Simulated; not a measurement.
Results of a calculation; reference values are marked as such.
Neutral livermorium inside a hard spherical wall (all orbitals vanish at R), configuration held at [Rn] 5f14 6d10 7s2 7p4 and not refilled when levels cross. Level of theory: scalar-relativistic Kohn-Sham, LDA (Slater exchange, VWN5 correlation), spin-polarised, spherical densities, finite nucleus; open shells are filled with parallel spins first (spin-orbit coupling, left out, can overturn this in heavy ions); Fermi nuclear charge, rms radius 6.12 fm (estimated from 0.836 A^(1/3) + 0.57 fm) (a radial shooting solver on a logarithmic mesh with Libxc functionals). Eigenvalues in eV for spin up, with the zero of energy where the potential of the charges vanishes at infinity; a dash marks a level that is unbound or too diffuse for the functional's potential to be trusted. A positive occupied level is held by the wall or, in an anion where self-interaction has pushed it up, behind a barrier. The pressure on the wall is -dE/dV.

\begin{tabular}{lrrrrrrrrr}
R (bohr) & E (hartree) & kinetic (hartree) & e(6p) & e(6d) & e(7s) & e(7p) & e(7d, empty) & e(6f, empty) & pressure (GPa) \\ \hline
free & -51620.6427 & 70642.260 & -94.633 & -26.623 & -21.972 & -5.786 & - & - & 0 \\
10 & -51620.6423 & 70642.264 & -94.602 & -26.592 & -21.943 & -5.761 & 1.504 & 4.321 & 0.0117 \\
7 & -51620.6261 & 70642.384 & -94.014 & -26.021 & -21.423 & -5.269 & 3.688 & 7.564 & 0.970 \\
6 & -51620.5858 & 70642.626 & -93.138 & -25.180 & -20.677 & -4.462 & 5.944 & 9.833 & 4.57 \\
5 & -51620.4421 & 70643.379 & -91.186 & -23.337 & -19.059 & -2.390 & 10.787 & 13.708 & 24.2 \\
4 & -51619.8620 & 70646.194 & -86.596 & -19.121 & -15.167 & 3.566 & 22.760 & 21.389 & 165 \\
3 & -51616.7491 & 70660.459 & -73.240 & -6.817 & -1.475 & 25.715 & 60.148 & 41.409 & 1820 \\
2.5 & -51610.4345 & 70687.350 & -56.761 & 9.823 & 20.792 & 60.514 & 110.84 & 66.747 & 7880 \\
2 & -51589.4966 & 70768.720 & -22.085 & 50.330 & 84.173 & 152.58 & 229.69 & 125.70 & 43900 \\
\end{tabular}

Timing: 9 timed runs behind this took 0.34 to 0.45 s of wall time each (median 0.37 s), on one thread (processor not recorded).
